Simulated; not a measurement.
Isomers of CH₆NPSi, relaxed with PBE0-D4/def2-TZVP; electronic energies, one conformer each and not always the lowest. Functionals use def2-TZVPP; CBS adds triple-zeta CCSD(T) − MP2 to the MP2 limit of def2-TZVPP and def2-QZVPP.

Order them by energy at frozen-core CCSD(T)/CBS, lowest first. (An estimate is asked.)
A. `C1NP[SiH2]1`
B. `PN1C[SiH2]1`
C. `P[SiH]1CN1`
D. `C[SiH]1NP1`
E. `C=NP[SiH3]`

D (0.0 kcal/mol), A (19.7 kcal/mol), C (23.2 kcal/mol), E (27.3 kcal/mol), B (30.3 kcal/mol).

How do HF/CBS(def2), PBE0-D4, B2PLYP, PBE-D4 place them (kcal/mol, against `C[SiH]1NP1`)? (An estimate is asked.)

The calculation gave: 
```json
{"isomer": "`C1NP[SiH2]1`", "HF/CBS(def2)": "17.9", "PBE0-D4": "18.5", "B2PLYP": "20.3", "PBE-D4": "19.2"}
{"isomer": "`C=NP[SiH3]`", "HF/CBS(def2)": "19.9", "PBE0-D4": "28.5", "B2PLYP": "25.2", "PBE-D4": "26.1"}
{"isomer": "`P[SiH]1CN1`", "HF/CBS(def2)": "22.8", "PBE0-D4": "22.1", "B2PLYP": "23.0", "PBE-D4": "21.5"}
{"isomer": "`PN1C[SiH2]1`", "HF/CBS(def2)": "24.7", "PBE0-D4": "30.8", "B2PLYP": "29.0", "PBE-D4": "31.1"}
```

Wall times of runs on species here (10 atoms): PBE-D4/def2-TZVPP single point (5 runs), 3 to 17 s each; PBE0-D4/def2-TZVP vibrational analysis (5 runs), 2.6 to 5.7 min each. They ran on 2 threads of various AMD EPYC and Arm Neoverse processors. The hosts were shared, so the times are rough. The program was a development build.
